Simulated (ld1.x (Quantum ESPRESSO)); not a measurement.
Pseudopotential generation for Pm (Z = 61): TM, PBE, scalar-relativistic.

Pm (Z = 61), norm-conserving Troullier–Martins (Kleinman–Bylander form), made with ld1.x (Quantum ESPRESSO) 7.5 (PBE, scalar-relativistic). Core [Kr] 4d10, reference 4f4 5s2 5p6 5d0 6s0 6p0 (charge +3). Waves: 5s (bound): rc 1.45 bohr; 5p (bound): rc 1.65 bohr; 4f (bound): rc 1.50 bohr; 5d (bound, empty): rc 1.90 bohr. Local part: the d channel. Core correction: a·sin(br)/r model core inside 1.50 bohr.

All-electron outer shells of the reference configuration (PBE, scalar-relativistic, ld1.x):

```json
{"shell": "4p", "level (eV)": "-267.83", "outermost node (bohr)": "0.31", "outermost maximum (bohr)": "0.58"}
{"shell": "4d", "level (eV)": "-153.60", "outermost node (bohr)": "0.29", "outermost maximum (bohr)": "0.60"}
{"shell": "5s", "level (eV)": "-69.27", "outermost node (bohr)": "0.70", "outermost maximum (bohr)": "1.27"}
{"shell": "5p", "level (eV)": "-49.04", "outermost node (bohr)": "0.75", "outermost maximum (bohr)": "1.44"}
{"shell": "4f", "level (eV)": "-31.65", "outermost node (bohr)": "–", "outermost maximum (bohr)": "0.62"}
{"shell": "5d", "level (eV)": "-24.30", "outermost node (bohr)": "0.85", "outermost maximum (bohr)": "1.89"}
{"shell": "6s", "level (eV)": "-21.64", "outermost node (bohr)": "1.65", "outermost maximum (bohr)": "3.01"}
{"shell": "6p", "level (eV)": "-16.66", "outermost node (bohr)": "1.91", "outermost maximum (bohr)": "3.50"}
```

Q: Estimate the cutoffs (Ry, on a coarse ladder) from which the occupation-weighted sum of valence levels, in a spherical-Bessel basis at the reference potential, stays within 10 and 1 mRy of its value at 400 Ry.

A: 160 Ry and 260 Ry.

Q: Does the potential have ghost states?

A: Ghost state, extra bound levels that the all-electron valence spectrum of the same l lacks: s at -125.3 eV. A true bound ghost makes a file unfit for plane-wave use.

Q: Which valence shell sets the plane-wave cutoff?

A: 4f: its level needs 180 Ry to come within 1 mRy, against 90 Ry for 5s.

Its largest configuration-test error is -348 meV (4f6 5s2 5p6 5d0 6s0 6p0). 5 of 7 tests not solved or not reliable. Not counted: 4f5 5s2 5p5 5d0 6s2 6p0 (solver errors, printed error -1659 eV); 4f4 5s2 5p6 5d1 6s2 6p0 (solver errors, printed error -20.3 eV); 4f5 5s2 5p6 5d0 6s2 6p0 (solver errors, printed error -9.8 eV); 2 more.

Cost: the run behind this took 3 s of wall time on one thread (processor not recorded).
